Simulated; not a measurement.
Task: Fm79+, 21 electrons, occupied as [Ar] 3d2 5s1 (not the ground configuration). All-electron calculation, scalar-relativistic Kohn-Sham, r2SCAN, spin-unpolarised, spherical densities, finite nucleus; meta-GGA in the generalised Kohn-Sham scheme; Fermi nuclear charge, rms radius 5.89 fm (estimated from 0.836 A^(1/3) + 0.57 fm). Program: a radial shooting solver on a logarithmic mesh with Libxc functionals. Some entries of the table are withheld. Estimate them.

| orbital | occ. | eigenvalue (hartree) | <r> (bohr) |
|---|---|---|---|
| 1s | 2 | -5501.118 | (1) |
| 2s | 2 | -1265.130 | (2) |
| 2p | 6 | -1066.309 | 0.04770 |
| 3s | 2 | (3) | 0.1245 |
| 3p | 6 | (4) | 0.1283 |
| 3d | 2 | -394.1248 | (5) |
| 5s | 1 | (6) | 0.3902 |

Result: 
(1) 1s <r> (bohr): 0.01200
(2) 2s <r> (bohr): 0.05001
(3) 3s eigenvalue (hartree): -487.1925
(4) 3p eigenvalue (hartree): -430.8098
(5) 3d <r> (bohr): 0.1155
(6) 5s eigenvalue (hartree): -152.9271

Cost: the calculation behind this took 0.1 s (wall time) on one thread (processor not recorded).
